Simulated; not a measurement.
Cm LXXII, 25 electrons, occupied as [Ar] 3d7. Calculated with a radial shooting solver on a logarithmic mesh with Libxc functionals: scalar-relativistic Kohn-Sham, LDA (Slater exchange, VWN5 correlation), spin-polarised, spherical densities, finite nucleus; open shells are filled with parallel spins first (spin-orbit coupling, left out, can overturn this in heavy ions); Fermi nuclear charge, rms radius 5.8153 fm.

Radial electron density D(r) = 4 pi r^2 rho(r):

| r (bohr) | D(r) (e/bohr) | spin D(r) |
|---|---|---|
| 0.0006575 | 15.99 | -0.000456 |
| 0.0007413 | 18.71 | -0.000532 |
| 0.0008291 | 21.62 | -0.000612 |
| 0.0009349 | 25.17 | -0.000710 |
| 0.001054 | 29.23 | -0.000820 |
| 0.001179 | 33.50 | -0.000936 |
| 0.001329 | 38.65 | -0.00107 |
| 0.001487 | 44.00 | -0.00121 |
| 0.001676 | 50.35 | -0.00138 |
| 0.001875 | 56.85 | -0.00154 |
| 0.002114 | 64.41 | -0.00173 |
| 0.002384 | 72.53 | -0.00192 |
| 0.002666 | 80.54 | -0.00211 |
| 0.003006 | 89.45 | -0.00231 |
| 0.003362 | 97.90 | -0.00248 |
| 0.003791 | 106.9 | -0.00264 |
| 0.004274 | 115.5 | -0.00276 |
| 0.004781 | 122.8 | -0.00282 |
| 0.00539 | 129.6 | -0.00278 |
| 0.006029 | 134.6 | -0.00260 |
| 0.006798 | 138.2 | -0.00214 |
| 0.007665 | 139.7 | -0.00122 |
| 0.008573 | 139.2 | 0.000385 |
| 0.009666 | 136.7 | 0.00351 |
| 0.01081 | 133.0 | 0.00872 |
| 0.01219 | 128.3 | 0.0187 |
| 0.01363 | 124.0 | 0.0351 |
| 0.01537 | 121.0 | 0.0658 |
| 0.01733 | 120.8 | 0.120 |
| 0.01939 | 124.0 | 0.205 |
| 0.02186 | 131.6 | 0.356 |
| 0.02445 | 142.1 | 0.584 |
| 0.02757 | 155.5 | 0.973 |
| 0.03108 | 168.7 | 1.58 |
| 0.03477 | 177.9 | 2.43 |
| 0.0392 | 181.5 | 3.74 |
| 0.04384 | 177.6 | 5.43 |
| 0.04943 | 165.8 | 7.83 |
| 0.05529 | 150.3 | 10.6 |
| 0.06234 | 133.3 | 14.2 |
| 0.07029 | 121.2 | 18.0 |
| 0.07862 | 117.5 | 21.5 |
| 0.08864 | 121.6 | 24.4 |
| 0.09915 | 129.1 | 26.0 |
| 0.1118 | 134.7 | 25.8 |
| 0.126 | 131.2 | 23.6 |
| 0.141 | 117.2 | 20.0 |
| 0.159 | 92.59 | 15.1 |
| 0.1778 | 65.95 | 10.5 |
| 0.2005 | 39.78 | 6.27 |
| 0.226 | 20.41 | 3.23 |
| 0.2528 | 9.318 | 1.50 |
| 0.285 | 3.325 | 0.553 |
| 0.3188 | 1.043 | 0.180 |
| 0.3595 | 0.2385 | 0.0434 |
| 0.4021 | 0.04717 | 0.00908 |
| 0.4533 | 0.006219 | 0.00128 |
| 0.5111 | 0.0005864 | 0.000129 |

D(r) has 3 maxima, at r = 0.00785, 0.0389, 0.115 bohr, and minima at 0.0165, 0.0786 bohr, inside which lie 1.86, 11.07 electrons.

The calculation behind this took 0.13 s (wall time) on one thread (processor not recorded).
